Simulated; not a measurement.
Species: Ts. Configuration: [Rn] 5f14 6d10 7s1.5 7p5.5 (fractional occupations, a model configuration).

All-electron calculation, scalar-relativistic Kohn-Sham, SCAN, spin-polarised, spherical densities, finite nucleus; open shells are filled with parallel spins first (spin-orbit coupling, left out, can overturn this in heavy ions); meta-GGA in the generalised Kohn-Sham scheme; Fermi nuclear charge, rms radius 6.13 fm (estimated from 0.836 A^(1/3) + 0.57 fm). Program: a radial shooting solver on a logarithmic mesh with Libxc functionals.

Energy parts (hartree):
| part | energy |
|---|---|
| total | -52896.3498 |
| kinetic | 73115.2106 |
| electron-nucleus | -143730.2028 |
| Hartree | 18462.3825 |
| exchange-correlation | -743.7401 |

Orbitals (lengths in bohr, moments of r in powers of bohr; r(max) is where P^2 peaks; r(90%) holds 90 % of the orbital's charge):
orbital,occ.,eigenvalue (hartree),r(max),<1/r>,r(90%)
1s up,1,-7992.271,0.004615,211.8,0.0173
1s down,1,-7992.269,0.004615,211.8,0.0173
2s up,1,-1667.295,0.03125,49.95,0.0600
2s down,1,-1667.294,0.03125,49.95,0.0600
2p up,3,-1208.419,0.02995,33.38,0.0647
2p down,3,-1208.418,0.02995,33.38,0.0647
3s up,1,-452.9397,0.09144,17.51,0.147
3s down,1,-452.9393,0.09144,17.51,0.147
3p up,3,-331.1133,0.1017,13.10,0.166
3p down,3,-331.1129,0.1017,13.10,0.166
3d up,5,-263.9490,0.08485,11.66,0.159
3d down,5,-263.9485,0.08485,11.66,0.159
4s up,1,-133.1660,0.2034,7.599,0.303
4s down,1,-133.1655,0.2034,7.599,0.303
4p up,3,-93.81419,0.2315,5.994,0.348
4p down,3,-93.81371,0.2315,5.994,0.348
4d up,5,-68.21405,0.2349,5.326,0.367
4d down,5,-68.21327,0.2349,5.326,0.367
4f up,7,-45.40836,0.1975,4.943,0.358
4f down,7,-45.40741,0.1975,4.943,0.358
5s up,1,-36.51119,0.4033,3.605,0.582
5s down,1,-36.51204,0.4033,3.605,0.582
5p up,3,-23.31896,0.4685,2.890,0.684
5p down,3,-23.32042,0.4685,2.890,0.684
5d up,5,-13.79700,0.5129,2.482,0.779
5d down,5,-13.79729,0.5129,2.482,0.779
5f up,7,-5.21988,0.5544,2.069,0.930
5f down,7,-5.21790,0.5543,2.069,0.930
6s up,1,-7.58034,0.7853,1.687,1.15
6s down,1,-7.58809,0.7854,1.685,1.16
6p up,3,-3.83594,0.9546,1.289,1.45
6p down,3,-3.84889,0.9555,1.288,1.45
6d up,5,-1.19401,1.177,0.9605,1.96
6d down,5,-1.19873,1.173,0.9618,1.96
7s up,1,-0.94107,1.680,0.6873,2.72
7s down,0.5,-0.93745,1.675,0.6990,2.64
7p up,3,-0.26298,2.334,0.4534,4.08
7p down,2.5,-0.23375,2.340,0.4490,4.20

The highest occupied level is 7p down at -6.361 eV. The density falls to 0.001 e/bohr^3 at r = 4.84 bohr.

Cost: the run behind this took 0.63 s of wall time on one thread (processor not recorded).
